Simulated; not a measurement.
Coupled-cluster diagnostics for AlEt2(OiPr) (C₇H₁₇AlO).

Geometry of the singlet (PBE-D4/def2-SVP):

```csv
atom,x (Å),y (Å),z (Å)
Al1,0.704,-0.516,-0.600
C2,-0.669,-1.097,-1.904
C3,-2.159,-1.064,-1.536
H4,-0.370,-2.124,-2.218
H5,-0.488,-0.479,-2.817
H6,-2.811,-1.406,-2.369
H7,-2.386,-1.713,-0.664
H8,-2.497,-0.041,-1.265
C9,2.591,-1.049,-0.814
C10,3.585,-0.499,0.221
H11,2.901,-0.761,-1.848
H12,2.620,-2.164,-0.832
H13,4.626,-0.843,0.035
H14,3.601,0.611,0.225
H15,3.315,-0.808,1.253
O16,0.419,0.496,0.763
C17,-0.549,1.228,1.477
C18,-1.588,0.296,2.108
C19,-1.195,2.298,0.591
H20,-0.015,1.753,2.306
H21,-2.177,-0.221,1.322
H22,-2.294,0.857,2.754
H23,-1.086,-0.472,2.730
H24,-0.417,2.949,0.143
H25,-1.773,1.828,-0.233
H26,-1.889,2.940,1.172
```

Correlated methods freeze 13 core orbitals.

(1) Estimate the CCSD(T) correlation energy, the shares of MP2 and (T), T1 and the reference's ⟨S²⟩ for: charge 0, singlet, own geometry in def2-TZVPP; and the rough time on 2 threads of AMD EPYC 7R13 on a shared host and a share (18 GiB) of an NVIDIA H100 80GB HBM3.

## Answers

(1) 
| state | basis | correlation (eV) | MP2 share (%) | (T) share (%) | T1 | ⟨S²⟩ (pure) | wall time |
| --- | --- | --- | --- | --- | --- | --- | --- |
| charge 0, singlet, own geometry | def2-TZVPP | -46.462 | 90.9 | 3.8 | 0.011 | 0.00 (0.00) | 3.6 min |
Customary marks for T1 are 0.02 (closed shells), 0.045 (open shells) and about 0.05 (3d metals). T1 stays under 0.02 throughout.
